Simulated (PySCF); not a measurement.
Magnetic shielding above rings: a mixed set.

Probes without a nucleus sit at each ring's centroid and 1 Å off its mean plane on both sides; NICS is minus the shielding there, NICSzz its component along the normal. Level: GIAO PBE0/pcSseg-1 (PySCF, non-relativistic, gas phase) on the GFN2-xTB geometries, one conformer each. Atom numbers follow the mapped SMILES.

Question: Order these rings by mean NICS(1)zz, lowest (most negative) first (ppm).
A. ring C4–C5–C6–C7–C9 in `[N:1]#[C:2][CH2:3][C@@H:4]1[CH2:5][CH2:6][C@H:7]2[O:8][C@@H:9]12`
B. ring C6–O8–C9 in `[F:1][CH2:2][C:3]([F:4])([F:5])[C@@:6]1([F:7])[O:8][C@@H:9]1[F:10]`
C. ring C5–N6–C7–N8–S9 in `[CH3:1][O:2][CH2:3][CH2:4][c:5]1[n:6][cH:7][n:8][s:9]1`
D. ring C6–C7–O8–C9 in `[N:1]#[C:2][C@@H:3]1[O:4][CH2:5][C@@:6]12[CH2:7][O:8][C@H:9]2[F:10]`
E. ring C3–C4–C5–C6–C7–C9 in `[CH3:1][NH:2][c:3]1[cH:4][cH:5][cH:6][c:7]([OH:8])[cH:9]1`
F. ring C3–C4–C5–C6–O7 in `[CH3:1][CH2:2][C:3]1=[CH:4][CH2:5][CH2:6][O:7]1`
G. ring C3–C4–P5–C6–O7 in `[CH2:1]=[CH:2][c:3]1[cH:4][p:5][cH:6][o:7]1`

Answer: C (-30.7), G (-24.8), E (-22.8), B (-16.9), F (-2.6), A (-1.1), D (4.0).

| SMILES | ring | NICS(0) | NICS(1) | NICS(1)zz | HOMA | rms pucker (Å) | ring atoms with four or more neighbours |
| --- | --- | --- | --- | --- | --- | --- | --- |
| COCCc1ncns1 | 5-membered ring with 2 N and S; formal bonds all aromatic | -13.3 | -12.5 | -30.7 | – | 0.00 | 0 |
| C=Cc1cpco1 | 5-membered ring with O and P; formal bonds all aromatic | -10.7 | -10.6 | -24.8 | 0.55 | 0.00 | 0 |
| CNc1cccc(O)c1 | 6-membered carbocycle; formal bonds all aromatic | -8.9 | -9.8 | -22.8 | 0.99 | 0.00 | 0 |
| FCC(F)(F)[C@@]1(F)O[C@@H]1F | 3-membered ring with O; formal bonds all single | -39.6 | -6.3 | -16.9 | – | 0.00 | 2 |
| CCC1=CCCO1 | 5-membered ring with O; formal bonds 1 double, 4 single | -4.1 | -2.1 | -2.6 | – | 0.00 | 2 |
| N#CC[C@@H]1CC[C@H]2O[C@@H]12 | 5-membered carbocycle; formal bonds all single | -6.0 | -3.6 | -1.1 | – | 0.11 | 5 |
| N#C[C@@H]1OC[C@@]12CO[C@H]2F | 4-membered ring with O; formal bonds all single | -1.2 | -0.3 | 4.0 | – | 0.04 | 3 |

NICS(0) gives another order. The isotropic NICS(1) gives another order. HOMA uses Krygowski's 1993 parameters; it is left out where a ring has a four-coordinate atom, a triple bond, no multiple bond or a kind of bond without parameters. NICS(1) and NICS(1)zz are means over the two faces.

Timing: 7 timed runs behind this (PBE0/pcSseg-1 NMR shielding; inputs of 12 to 18 atoms) needed 17 to 36 s of wall time each (median 27 s), on one thread of various Arm Neoverse and Intel Xeon processors. The hosts were shared with other jobs.
